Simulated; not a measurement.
One change: `CC(C)=CBF` becomes `CC(C)=CCl`.

PBE0-D4/def2-TZVP geometries, multiplicity 1. Each molecule was computed in one conformer, which needn't be the lowest.

```
                                          property  `CC(C)=CBF`
               HOMO–LUMO gap (PBE/def2-TZVPP) / eV         4.29
size of the dipole moment (ωB97M-V/def2-TZVPP) / D         2.81
               HOMO energy (B3LYP/def2-TZVPP) / eV        -7.43
              HOMO–LUMO gap (PBE0/def2-TZVPP) / eV         6.30
                LUMO energy (PBE0/def2-TZVPP) / eV        -1.34
             LUMO energy (ωB97M-V/def2-TZVPP) / eV         0.67
```

Question: What does the change do to each property? (An estimate is asked.)

Answer: the program gave:
```tsv
property	`CC(C)=CCl`	shift
HOMO–LUMO gap (PBE/def2-TZVPP) / eV	4.96	0.67
size of the dipole moment (ωB97M-V/def2-TZVPP) / D	1.91	-0.90
HOMO energy (B3LYP/def2-TZVPP) / eV	-6.63	0.80
HOMO–LUMO gap (PBE0/def2-TZVPP) / eV	7.09	0.79
LUMO energy (PBE0/def2-TZVPP) / eV	0.24	1.58
LUMO energy (ωB97M-V/def2-TZVPP) / eV	2.32	1.65
```

With PBE0 the HOMO rises by 0.80 eV and the LUMO rises by 1.58 eV, so the gap widens by about 0.78 eV. PBE moves the HOMO by 0.87 eV and ωB97M-V by 0.80 eV. Dipoles are sizes alone; their direction can turn.

B3LYP here is the variant with VWN-RPA as its local correlation; programs differ in this.

Positive LUMOs are unbound, so they and the gaps depend on the basis.

Wall times of runs on species here (12 to 14 atoms): PBE0-D4/def2-TZVPP single point (2 runs), 3.1 to 3.7 s each; wB97M-V/def2-TZVPP single point (2 runs), 11 to 17 s each; PBE0-D4/def2-TZVP relaxation (2 runs), 23 to 29 s each. They ran on 4 threads of Arm Neoverse V1 or Arm Neoverse V2. The hosts were shared, and the program was a development build.
